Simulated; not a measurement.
Reactions of C$_{4}$H$_{7}$FS (`C=CCC(F)S`).

Computed with an electronic-structure code on PBE0-D4/def2-TZVP structures; ΔE is electronic, products minus reactants. CCSD(T)/CBS adds triple-zeta CCSD(T) − MP2 to the extrapolated MP2 energy (def2 sets, frozen cores). This one scheme is used for every species, atoms too. Functionals use def2-TZVPP. B3LYP here is the variant with VWN-RPA as its local correlation; programs differ in this. Open shells (•) are unrestricted, without spin–orbit coupling. Spin–orbit coupling would lower the free atoms: a little for C, F, S. Each species was taken in one conformer, which may not be the lowest.

```json
{"reaction": "`C=CCC(F)S` + `F[SiH2]O[SiH3]` → `C=C[SiH](F)O[SiH3]` + `CC(F)S`", "B2PLYP (kcal/mol)": "-11.2", "CCSD/CBS(def2) (kcal/mol)": "-11.1", "B3LYP-D4 (kcal/mol)": "-11.5", "ωB97M-V (kcal/mol)": "-11.4"}
{"reaction": "`C=CCC(F)S` + `N[SiH3]` → `C=CCN[SiH3]` + `FCS`", "B2PLYP (kcal/mol)": "10.0", "CCSD/CBS(def2) (kcal/mol)": "10.9", "B3LYP-D4 (kcal/mol)": "9.5", "ωB97M-V (kcal/mol)": "11.0"}
{"reaction": "`C=CCC(F)S` → 4 C• + F• + 7 H• + S•", "B2PLYP (kcal/mol)": "1207.8", "CCSD/CBS(def2) (kcal/mol)": "1200.7", "B3LYP-D4 (kcal/mol)": "1220.6", "ωB97M-V (kcal/mol)": "1226.4"}
{"reaction": "`C=CCC(F)S` → `[CH]F` + `C=CCS`", "B2PLYP (kcal/mol)": "90.2", "CCSD/CBS(def2) (kcal/mol)": "90.3", "B3LYP-D4 (kcal/mol)": "90.7", "ωB97M-V (kcal/mol)": "91.2"}
```

Give the CCSD(T)/CBS values in the same order. (Best estimate.)

The program gave: -10.9, 11.3, 1220.5, 91.4 kcal/mol.

Largest T1 diagnostic: 0.018, for `[CH]F`.

Wall-clock times of runs on species here (3 to 14 atoms): PBE0-D4/def2-TZVPP single point (9 runs), 0.6 to 7 s each on 2 to 4 threads, plus one NVIDIA H100 GPU for 2 of the runs; PBE0-D4/def2-TZVP vibrational analysis (8 runs), 5.5 s to 4.3 min each on 2 to 4 threads, plus one NVIDIA H100 GPU for one of the runs. They ran on various AMD EPYC, Arm Neoverse and Intel Xeon processors (where recorded). Some hosts and some GPUs were shared, so the times are rough. The program was a development build.
